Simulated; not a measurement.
```yaml
crystal:
  periodic: [false, false, false]
  atoms:
    - {symbol: Mo, position_ang: [-1.075338, -0.144798, -0.211575]}
    - {symbol: C, position_ang: [-1.362534, -2.214888, -0.020418]}
    - {symbol: C, position_ang: [-2.044159, 0.995586, 1.260221]}
    - {symbol: C, position_ang: [-1.317044, 0.588013, -2.163757]}
    - {symbol: Mo, position_ang: [1.075591, 0.143588, 0.211442]}
    - {symbol: C, position_ang: [1.103648, 1.369693, 1.914875]}
    - {symbol: C, position_ang: [1.820196, 1.059733, -1.524061]}
    - {symbol: C, position_ang: [1.800145, -1.799596, 0.533252]}
    - {symbol: H, position_ang: [-1.243795, -2.470814, 1.050846]}
    - {symbol: H, position_ang: [-0.656541, -2.845142, -0.588280]}
    - {symbol: H, position_ang: [-2.398848, -2.457347, -0.326759]}
    - {symbol: H, position_ang: [-1.720312, 0.792816, 2.295809]}
    - {symbol: H, position_ang: [-3.135188, 0.824018, 1.177591]}
    - {symbol: H, position_ang: [-1.839174, 2.064366, 1.054819]}
    - {symbol: H, position_ang: [-0.928544, 1.608395, -2.326780]}
    - {symbol: H, position_ang: [-2.394714, 0.562394, -2.418002]}
    - {symbol: H, position_ang: [-0.775255, -0.084305, -2.857080]}
    - {symbol: H, position_ang: [0.496275, 2.288276, 1.838961]}
    - {symbol: H, position_ang: [2.154195, 1.642774, 2.134911]}
    - {symbol: H, position_ang: [0.706766, 0.782814, 2.766158]}
    - {symbol: H, position_ang: [2.919324, 1.156145, -1.427987]}
    - {symbol: H, position_ang: [1.382134, 2.074284, -1.594883]}
    - {symbol: H, position_ang: [1.581403, 0.533395, -2.464601]}
    - {symbol: H, position_ang: [1.766290, -2.334581, -0.436156]}
    - {symbol: H, position_ang: [1.229482, -2.402462, 1.260593]}
    - {symbol: H, position_ang: [2.855973, -1.732357, 0.860861]}
basis:
  gaussian: {orbitals: def2-TZVP, initial_orbitals: start.molden}
total_charge: 1
magnetization: {spin_polarized: true, initial_magnetization: 1}
hamiltonian: {xc: {name: wB97X-V}}
scf: {omitted_lower_state_checks: [starts]}
output: {orbitals: {seedname: orbitals}}
```

The file start.molden holds the orbitals of an earlier run on this structure, at another level or in another basis.

```sh
$ dft run in.yaml --threads 4 --pin off --events-out ev --progress --plain --max-ram 6963MiB
```

Does this run fit into the memory that it is given?

No. It has 374 basis functions, and the program plans for 6.85 GiB where 6.79 GiB are given.

Run time: the wB97X-V/def2-TZVP single point behind this (26 atoms in its input) lasted 7.5 s of wall time on 4 threads of Arm Neoverse V1. The host was shared, and the program was a development build.
